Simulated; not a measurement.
Values are calculated unless marked as measured or tabulated.
Minus the highest occupied eigenvalue as an estimate of the ionisation energy, Nd40+ to Nd59+. The LB94 potential has the -1/r tail that LDA and GGA lack but no energy functional. Level of theory: Dirac Kohn-Sham, LB94 model potential, spin-unpolarised, spherical densities, finite nucleus; open shells fill j = l - 1/2 first; Fermi nuclear charge, rms radius 4.9123 fm (a radial shooting solver on a logarithmic mesh with Libxc functionals).

Nd40+: configuration [Ar] 3d2; HOMO 3d3/2; -e(HOMO) (eV) 2955.9; <r> (bohr) 0.214; IE, NIST (eV) 2974; kind theory
Nd41+: configuration [Ar] 3d1; HOMO 3d3/2; -e(HOMO) (eV) 3064.6; <r> (bohr) 0.212; IE, NIST (eV) 3078; kind theory
Nd42+: configuration [Ar]; HOMO 3p3/2; -e(HOMO) (eV) 3366.9; <r> (bohr) 0.243; IE, NIST (eV) 3371; kind theory
Nd43+: configuration [Ne] 3s2 3p5; HOMO 3p3/2; -e(HOMO) (eV) 3463.5; <r> (bohr) 0.241; IE, NIST (eV) 3465; kind theory
Nd44+: configuration [Ne] 3s2 3p4; HOMO 3p3/2; -e(HOMO) (eV) 3560.9; <r> (bohr) 0.239; IE, NIST (eV) 3567; kind theory
Nd45+: configuration [Ne] 3s2 3p3; HOMO 3p3/2; -e(HOMO) (eV) 3659.2; <r> (bohr) 0.238; IE, NIST (eV) 3662; kind theory
Nd46+: configuration [Ne] 3s2 3p2; HOMO 3p1/2; -e(HOMO) (eV) 3897.4; <r> (bohr) 0.227; IE, NIST (eV) 3891; kind theory
Nd47+: configuration [Ne] 3s2 3p1; HOMO 3p1/2; -e(HOMO) (eV) 4001.2; <r> (bohr) 0.225; IE, NIST (eV) 3997; kind theory
Nd48+: configuration [Ne] 3s2; HOMO 3s1/2; -e(HOMO) (eV) 4216.9; <r> (bohr) 0.237; IE, NIST (eV) 4198; kind theory
Nd49+: configuration [Ne] 3s1; HOMO 3s1/2; -e(HOMO) (eV) 4316.2; <r> (bohr) 0.236; IE, NIST (eV) 4302; kind theory
Nd50+: configuration [Ne]; HOMO 2p3/2; -e(HOMO) (eV) 9711.6; <r> (bohr) 0.0886; IE, NIST (eV) 9742; kind theory
Nd51+: configuration [He] 2s2 2p5; HOMO 2p3/2; -e(HOMO) (eV) 9977.3; <r> (bohr) 0.0879; IE, NIST (eV) 10002; kind theory
Nd52+: configuration [He] 2s2 2p4; HOMO 2p3/2; -e(HOMO) (eV) 10245.2; <r> (bohr) 0.0873; IE, NIST (eV) 10288; kind theory
Nd53+: configuration [He] 2s2 2p3; HOMO 2p3/2; -e(HOMO) (eV) 10515.1; <r> (bohr) 0.0866; IE, NIST (eV) 10555; kind theory
Nd54+: configuration [He] 2s2 2p2; HOMO 2p1/2; -e(HOMO) (eV) 11370.6; <r> (bohr) 0.0801; IE, NIST (eV) 11384; kind theory
Nd55+: configuration [He] 2s2 2p1; HOMO 2p1/2; -e(HOMO) (eV) 11662.8; <r> (bohr) 0.0794; IE, NIST (eV) 11694; kind theory
Nd56+: configuration [He] 2s2; HOMO 2s1/2; -e(HOMO) (eV) 12092.6; <r> (bohr) 0.0953; IE, NIST (eV) 12082; kind theory
Nd57+: configuration [He] 2s1; HOMO 2s1/2; -e(HOMO) (eV) 12333.1; <r> (bohr) 0.0948; IE, NIST (eV) 12341.7; kind theory
Nd58+: configuration [He]; HOMO 1s1/2; -e(HOMO) (eV) 50344; <r> (bohr) 0.0235; IE, NIST (eV) 50339.6; kind theory
Nd59+: configuration 1s1; HOMO 1s1/2; -e(HOMO) (eV) 51307; <r> (bohr) 0.0234; IE, NIST (eV) 51515.8; kind theory

Reference values: NIST Atomic Spectra Database (exp. = measured, semi-emp. = semi-empirical, theory = theoretical value adopted there). Spin polarisation and multiplet splitting are left out.

Beside tabulated values, note that spin-unpolarised runs miss the spin-polarisation part of the exchange energy of open shells.

Time and hardware: 20 timed runs behind this took 0.02 to 0.12 s of wall time each (median 0.06 s), on one thread (processor not recorded).
